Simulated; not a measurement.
Md XVI, 86 electrons, occupied as [Hg] 5f6.

Method: scalar-relativistic Kohn-Sham, SCAN, spin-polarised, spherical densities, finite nucleus; open shells are filled with parallel spins first (spin-orbit coupling, left out, can overturn this in heavy ions); meta-GGA in the generalised Kohn-Sham scheme; Fermi nuclear charge, rms radius 5.89 fm (estimated from 0.836 A^(1/3) + 0.57 fm); computed with a radial shooting solver on a logarithmic mesh with Libxc functionals.

Energy parts (eV):
part                       energy
total                  -967272.68
kinetic                1189008.34
electron-nucleus      -2470686.96
Hartree                 329395.58
exchange-correlation    -14989.64

Orbitals (lengths in bohr, moments of r in powers of bohr; <r^-3> diverges for s and p1/2; r(max) is where P^2 peaks; r(90%) holds 90 % of the orbital's charge):
orbital	occ.	eigenvalue (eV)	<r^-3>	<r^2>	r(max)	r(90%)
1s down	1	-146655.4	-	0.0001987	0.006773	0.0221
1s up	1	-146655.3	-	0.0001987	0.006773	0.0221
2s up	1	-28735.26	-	0.002928	0.04151	0.0777
2s down	1	-28735.16	-	0.002928	0.04151	0.0777
2p up	3	-23041.90	71510	0.002774	0.03659	0.0779
2p down	3	-23041.81	71510	0.002774	0.03659	0.0779
3s up	1	-7701.485	-	0.01880	0.1183	0.188
3s down	1	-7700.356	-	0.01880	0.1183	0.188
3p up	3	-6149.375	18020	0.02104	0.1235	0.201
3p down	3	-6148.041	18030	0.02104	0.1235	0.201
3d up	5	-4989.457	1815	0.01771	0.1017	0.190
3d down	5	-4988.224	1816	0.01771	0.1017	0.190
4s up	1	-2286.786	-	0.08498	0.2625	0.392
4s down	1	-2285.906	-	0.08500	0.2626	0.392
4p up	3	-1780.006	4990	0.1019	0.2849	0.432
4p down	3	-1779.226	4988	0.1019	0.2850	0.432
4d up	5	-1335.712	467.6	0.1102	0.2874	0.456
4d down	5	-1334.710	467.5	0.1101	0.2875	0.456
4f up	7	-891.4690	108.1	0.1036	0.2456	0.458
4f down	7	-889.8242	108.1	0.1034	0.2458	0.457
5s up	1	-749.4052	-	0.3429	0.5324	0.779
5s down	1	-744.6008	-	0.3409	0.5315	0.777
5p up	3	-585.2742	1318	0.4354	0.5965	0.880
5p down	3	-579.2098	1333	0.4330	0.5943	0.878
5d up	5	-428.0007	110.0	0.5552	0.6576	1.01
5d down	5	-421.0345	111.2	0.5537	0.6546	1.01
6s up	1	-315.1483	-	1.261	1.045	1.48
6s down	1	-309.8058	-	1.276	1.045	1.49
5f up	6	-276.3463	19.04	0.7917	0.7450	1.23

The highest occupied level is 5f up at -276.35 eV. Spin moment in Bohr magnetons: 6. The electron density at the nucleus is 1.496e+07 e/bohr^3 (large components only). Summed over all electrons, <r^2> = 19.82 bohr^2, which gives a Langevin (diamagnetic) susceptibility term of -15.7 x 10^-6 cm^3/mol.

Empty levels of this run are not shown, since the potential may be unsettled where no density lies.

Timing: the calculation behind this took 0.29 s on one thread (processor not recorded).
